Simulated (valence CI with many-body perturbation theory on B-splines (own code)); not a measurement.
**E1 transitions of Lr⁸⁸⁺**

Computed by relativistic CI+MBPT: five valence electrons over a frozen Dirac-Fock core [Ne], a basis of 11 s, 11 p, 10 d, 8 f, 5 g, 2 h functions for each j, with the one-electron correlation potential Σ1, the two-electron term Σ2, the three-electron term Σ3, Breit, model QED; selected CI, second order for the rest, scaled by the run's own slope (own B-spline code, finite nucleus).

No measured spectrum was set against this ion. As an estimate, large intervals hold to a few tenths of a per cent, small ones and those within an open d or f shell to about a per cent. Among the levels kept, up to 3600 cm⁻¹ of a level comes from second order outside the variational space, and about a tenth of that is noise between levels of different J, which matters for small intervals.

Lines 1 to 50 of 574 in falling wavelength, among levels below 368.19 Ry, chosen from the strongest by gf and those to the six lowest levels. Wavelengths and rates use the calculated energies. Electric multipoles are in the length gauge, E1 and E2 with the static RPA response of the core. Weak lines are less certain than strong ones. Lines between different terms over intervals too small for the method are left out, as are lines whose strength nearly cancels. The highest levels of a list are the least certain.

Levels are named by their leading jj configuration (3d3/2^4 stands for four electrons in 3d with j = 3/2), which in mixed levels can hold well under half, so a name can repeat and another be missing. Letters in brackets count levels of one name in rising energy.

| λ vac (nm) | Upper | Lower | A (s⁻¹) | S (a.u.) with core polarisation | S without |
| --- | --- | --- | --- | --- | --- |
| 5.494 | (3s 3p1/2 3p3/2 3d3/2^2) J=9/2 | (3s^2 3p3/2 3d3/2^2) J=7/2 | 1.40e+10 | 1.15e-02 | 1.16e-02 |
| 4.973 | (3s 3p1/2^2 3d3/2 3d5/2) J=9/2 | (3s^2 3p1/2 3d3/2 3d5/2) J=7/2 [b] | 2.53e+10 | 1.54e-02 | 1.55e-02 |
| 4.664 | (3s 3p1/2 3p3/2^2 3d3/2) J=9/2 | (3s^2 3p3/2^2 3d3/2) J=7/2 | 3.20e+10 | 1.60e-02 | 1.62e-02 |
| 4.529 | (3s 3p1/2 3p3/2 3d3/2^2) J=7/2 [b] | (3s^2 3p3/2 3d3/2^2) J=7/2 | 3.20e+10 | 1.17e-02 | 1.19e-02 |
| 4.324 | (3s 3p1/2^2 3p3/2 3d5/2) J=9/2 | (3s^2 3p1/2 3p3/2 3d5/2) J=9/2 | 2.97e+10 | 1.18e-02 | 1.20e-02 |
| 4.282 | (3s 3p1/2^2 3p3/2^2) J=5/2 | (3s^2 3p1/2 3p3/2^2) J=5/2 | 2.47e+10 | 5.73e-03 | 5.81e-03 |
| 4.271 | (3s 3p1/2 3p3/2^2 3d5/2) J=11/2 | (3s^2 3p3/2^2 3d5/2) J=9/2 | 5.21e+10 | 2.40e-02 | 2.43e-02 |
| 4.228 | (3s 3p1/2^2 3p3/2 3d5/2) J=7/2 [a] | (3s^2 3p1/2 3p3/2 3d5/2) J=5/2 [b] | 2.97e+10 | 8.87e-03 | 8.98e-03 |
| 4.209 | (3s 3p1/2 3p3/2^2 3d5/2) J=9/2 [b] | (3s^2 3p3/2^2 3d5/2) J=7/2 | 5.22e+10 | 1.92e-02 | 1.94e-02 |
| 4.202 | (3s^2 3p1/2 3p3/2 3d3/2) J=3/2 [a] | (3s^2 3p1/2 3p3/2^2) J=1/2 | 4.66e+08 | 6.83e-05 | 6.89e-05 |
| 4.173 | (3s 3p1/2 3p3/2^2 3d5/2) J=7/2 [e] | (3s^2 3p3/2^2 3d5/2) J=5/2 [b] | 5.02e+10 | 1.44e-02 | 1.46e-02 |
| 4.152 | (3s 3p1/2^2 3d5/2^2) J=9/2 | (3s^2 3p1/2 3d5/2^2) J=9/2 | 4.44e+10 | 1.57e-02 | 1.59e-02 |
| 4.138 | (3s 3p1/2 3p3/2^3) J=5/2 | (3s^2 3p3/2^3) J=3/2 | 5.02e+10 | 1.05e-02 | 1.07e-02 |
| 4.098 | (3p1/2^2 3p3/2^2 3d3/2) J=7/2 | (3s 3p1/2 3p3/2^2 3d3/2) J=7/2 [c] | 3.99e+10 | 1.08e-02 | 1.10e-02 |
| 4.074 | (3s 3p1/2^2 3p3/2 3d5/2) J=9/2 | (3s^2 3p1/2 3p3/2 3d5/2) J=7/2 [a] | 6.44e+10 | 2.15e-02 | 2.17e-02 |
| 4.069 | (3s 3p1/2^2 3d5/2^2) J=9/2 | (3s^2 3p1/2 3d5/2^2) J=7/2 | 8.32e+10 | 2.77e-02 | 2.80e-02 |
| 4.063 | (3s 3p1/2^2 3p3/2^2) J=5/2 | (3s^2 3p1/2 3p3/2^2) J=3/2 | 4.54e+10 | 9.01e-03 | 9.12e-03 |
| 4.036 | (3s 3p1/2^2 3d5/2^2) J=5/2 | (3s^2 3p1/2 3d5/2^2) J=5/2 | 5.98e+10 | 1.16e-02 | 1.18e-02 |
| 4.033 | (3s^2 3p1/2 3p3/2 3d3/2) J=1/2 [a] | (3s^2 3p1/2 3p3/2^2) J=1/2 | 3.96e+10 | 2.57e-03 | 2.60e-03 |
| 4.023 | (3s 3p1/2^2 3p3/2 3d3/2) J=7/2 | (3s^2 3p1/2 3p3/2 3d3/2) J=7/2 | 4.34e+10 | 1.11e-02 | 1.13e-02 |
| 3.994 | (3s 3p1/2^2 3d3/2 3d5/2) J=7/2 [a] | (3s^2 3p1/2 3d3/2 3d5/2) J=7/2 [a] | 5.58e+10 | 1.40e-02 | 1.42e-02 |
| 3.991 | (3s 3p1/2^2 3d5/2^2) J=5/2 | (3s^2 3p1/2 3d5/2^2) J=3/2 | 7.19e+10 | 1.35e-02 | 1.37e-02 |
| 3.986 | (3s 3p1/2^2 3p3/2 3d5/2) J=5/2 | (3s^2 3p1/2 3p3/2 3d5/2) J=3/2 [a] | 6.05e+10 | 1.14e-02 | 1.15e-02 |
| 3.966 | (3s 3p1/2^2 3d3/2 3d5/2) J=7/2 [a] | (3s^2 3p1/2 3d3/2 3d5/2) J=5/2 [a] | 5.49e+10 | 1.35e-02 | 1.37e-02 |
| 3.930 | (3s^2 3p1/2 3p3/2 3d3/2) J=1/2 [b] | (3s^2 3p1/2 3p3/2^2) J=1/2 | 6.05e+10 | 3.62e-03 | 3.67e-03 |
| 3.923 | (3s 3p1/2^2 3d5/2^2) J=1/2 | (3s^2 3p1/2 3d5/2^2) J=1/2 | 1.37e+11 | 8.15e-03 | 8.25e-03 |
| 3.921 | (3s 3p1/2 3p3/2^2 3d3/2) J=7/2 [c] | (3s^2 3p3/2^2 3d3/2) J=7/2 | 6.12e+10 | 1.46e-02 | 1.47e-02 |
| 3.905 | (3s 3p1/2^2 3d3/2 3d5/2) J=9/2 | (3s^2 3p1/2 3d3/2 3d5/2) J=9/2 | 5.63e+10 | 1.66e-02 | 1.67e-02 |
| 3.900 | (3s^2 3p1/2 3p3/2 3d3/2) J=3/2 [b] | (3s^2 3p1/2 3p3/2^2) J=1/2 | 7.41e+09 | 8.67e-04 | 8.76e-04 |
| 3.879 | (3s^2 3p1/2 3p3/2 3d3/2) J=3/2 [a] | (3s^2 3p1/2 3p3/2^2) J=5/2 | 3.59e+10 | 4.14e-03 | 4.19e-03 |
| 3.838 | (3s 3p1/2^2 3p3/2 3d5/2) J=3/2 [a] | (3s^2 3p1/2 3p3/2 3d5/2) J=5/2 [a] | 7.74e+10 | 8.64e-03 | 8.74e-03 |
| 3.835 | (3s 3p1/2^2 3d3/2^2) J=3/2 | (3s^2 3p1/2 3d3/2^2) J=5/2 | 1.11e+11 | 1.24e-02 | 1.25e-02 |
| 3.811 | (3s 3p1/2 3p3/2^2 3d5/2) J=5/2 [f] | (3s^2 3p3/2^2 3d5/2) J=5/2 [b] | 5.07e+10 | 8.30e-03 | 8.40e-03 |
| 3.797 | (3s 3p1/2 3p3/2^2 3d5/2) J=7/2 [b] | (3s^2 3p3/2^2 3d5/2) J=7/2 | 4.83e+10 | 1.04e-02 | 1.06e-02 |
| 3.797 | (3s 3p1/2^2 3d5/2^2) J=3/2 | (3s^2 3p1/2 3d5/2^2) J=5/2 | 1.11e+11 | 1.19e-02 | 1.21e-02 |
| 3.744 | (3s^2 3p1/2 3p3/2 3d3/2) J=5/2 [a] | (3s^2 3p1/2 3p3/2^2) J=5/2 | 2.26e+10 | 3.51e-03 | 3.55e-03 |
| 3.743 | (3s 3p1/2^2 3d3/2 3d5/2) J=7/2 [b] | (3s^2 3p1/2 3d3/2 3d5/2) J=9/2 | 1.00e+11 | 2.08e-02 | 2.10e-02 |
| 3.734 | (3s 3p1/2^2 3d5/2^2) J=7/2 | (3s^2 3p1/2 3d5/2^2) J=9/2 | 1.08e+11 | 2.22e-02 | 2.25e-02 |
| 3.726 | (3s^2 3p1/2 3d3/2^2) J=5/2 | (3s^2 3p1/2 3p3/2 3d3/2) J=7/2 | 8.39e+10 | 1.28e-02 | 1.30e-02 |
| 3.720 | (3s^2 3p1/2 3d3/2 3d5/2) J=5/2 [b] | (3s^2 3p1/2 3p3/2 3d5/2) J=7/2 [b] | 8.31e+10 | 1.27e-02 | 1.28e-02 |
| 3.701 | (3s 3p1/2 3p3/2^2 3d5/2) J=9/2 [c] | (3s^2 3p3/2^2 3d5/2) J=9/2 | 6.45e+10 | 1.61e-02 | 1.63e-02 |
| 3.698 | (3s^2 3p1/2 3p3/2 3d3/2) J=3/2 [a] | (3s^2 3p1/2 3p3/2^2) J=3/2 | 4.00e+10 | 4.00e-03 | 4.04e-03 |
| 3.680 | (3s 3p1/2 3p3/2^2 3d3/2) J=3/2 [b] | (3s 3p1/2 3p3/2^3) J=5/2 | 9.73e+10 | 9.58e-03 | 9.69e-03 |
| 3.671 | (3s 3p1/2 3p3/2^2 3d5/2) J=7/2 [c] | (3s^2 3p3/2^2 3d5/2) J=9/2 | 6.89e+10 | 1.35e-02 | 1.36e-02 |
| 3.667 | (3s 3p1/2^2 3d5/2^2) J=7/2 | (3s^2 3p1/2 3d5/2^2) J=7/2 | 3.98e+10 | 7.75e-03 | 7.84e-03 |
| 3.659 | (3p1/2^2 3p3/2^2 3d3/2) J=5/2 | (3s 3p1/2 3p3/2^2 3d3/2) J=7/2 [b] | 7.12e+10 | 1.03e-02 | 1.04e-02 |
| 3.620 | (3s^2 3p1/2 3p3/2 3d3/2) J=3/2 [b] | (3s^2 3p1/2 3p3/2^2) J=5/2 | 8.39e+10 | 7.86e-03 | 7.95e-03 |
| 3.606 | (3s 3p1/2^2 3p3/2 3d5/2) J=7/2 [b] | (3s^2 3p1/2 3p3/2 3d5/2) J=9/2 | 9.18e+10 | 1.70e-02 | 1.72e-02 |
| 3.605 | (3s 3p1/2 3p3/2^2 3d5/2) J=5/2 [c] | (3s^2 3p3/2^2 3d5/2) J=7/2 | 6.27e+10 | 8.70e-03 | 8.80e-03 |
| 3.601 | (3s 3p1/2 3p3/2^2 3d3/2) J=5/2 [e] | (3s^2 3p3/2^2 3d3/2) J=7/2 | 8.90e+10 | 1.23e-02 | 1.25e-02 |

Cost: the run behind this took 2.5 min on one thread of Arm Neoverse V1. The host was shared with other jobs.
